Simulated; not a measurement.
Basis-set extrapolation for C2H7NSi, SMILES `CC1N[SiH2]1` (PBE0-D4/def2-TZVP geometry, frozen core). Multiplicity 1, RHF reference.

```tsv
	def2-TZVPP	def2-QZVPP
HF	-423.213591	-423.229370
MP2 correlation	-0.679993	-0.725427
CCSD(T) correlation	-0.749924	not run
```

Energies in hartree. Use E(X) = E(∞) + A·exp(−7.88·√X) for Hartree–Fock and E(X) = E(∞) + B·X^(−2.97) for correlation, with X = 3 and 4, and add CCSD(T) minus MP2 of the smaller set to the MP2 limit.

Task: What is the CCSD(T) energy at the basis-set limit?

Result: HF limit: -423.229370 + (-0.015779) × 0.13774 = -423.23154. MP2 limit: -0.725427 + (-0.045434) × 0.74074 = -0.75908. Higher-order term: -0.749924 − (-0.679993) = -0.06993. Total: -424.06055 hartree, 254.8 kJ/mol below CCSD(T)/def2-TZVPP.

Wall times of runs on this molecule (11 atoms): PBE0-D4/def2-TZVPP single point, 4.2 s; CCSD(T)/def2-TZVPP single point, 8 min. They ran on 2 threads of Arm Neoverse V1. The hosts were shared, and the program was a development build.
